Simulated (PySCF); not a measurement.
Al(H)(Me)2(OH2) (C2H9AlO), SMILES O.[CH3][AlH][CH3] (of its parts, which are bonded in the computed structure), neutral, multiplicity 1. Atoms are numbered in the order given.

```xyz
13

Al     0.3948    -0.2628    -0.2046
H      1.7946    -0.0786    -0.9840
C      0.4654    -0.3864     1.7712
H      1.2093     0.2873     2.2344
H      0.7454    -1.4084     2.0845
H     -0.5124    -0.1832     2.2465
C     -1.0771    -1.1644    -1.1508
H     -2.0468    -1.0259    -0.6408
H     -0.9009    -2.2541    -1.2047
H     -1.1963    -0.8142    -2.1909
O     -0.1171     1.7285    -0.2955
H     -0.1268     2.1307     0.5851
H      0.5090     2.2389    -0.8288
```

The structure is a stationary point at ωB97X-D3(BJ)/def2-SVP. The structure was generated by enumeration; whether it is a known compound was not checked.

Method: PySCF with PBE/def2-TZVP.

ESP charges are fitted to the potential on shells at 1.4 to 2.0 van der Waals radii. Atomic charges (e):

```csv
atom,meta-Löwdin,Mulliken,ESP fit,Löwdin
Al1,0.61,0.37,0.94,-0.06
H2,-0.19,-0.14,-0.39,-0.12
C3,-0.67,-0.62,?,-0.52
H4,0.11,0.11,?,0.12
H5,0.13,0.13,?,0.14
H6,0.11,0.12,?,0.13
C7,-0.66,-0.58,?,-0.51
H8,0.11,0.12,?,0.13
H9,0.12,0.12,?,0.13
H10,0.12,0.12,?,0.13
O11,-0.54,-0.46,?,0.03
H12,0.37,0.36,0.42,0.20
H13,0.38,0.36,0.40,0.20
```

Task: Some entries are withheld; supply them. (Estimate from the structure and the level; the computed values follow.)

Result: 
- C3, ESP fit: -0.89
- H4, ESP fit: 0.14
- H5, ESP fit: 0.19
- H6, ESP fit: 0.18
- C7, ESP fit: -0.69
- H8, ESP fit: 0.12
- H9, ESP fit: 0.12
- H10, ESP fit: 0.12
- O11, ESP fit: -0.65
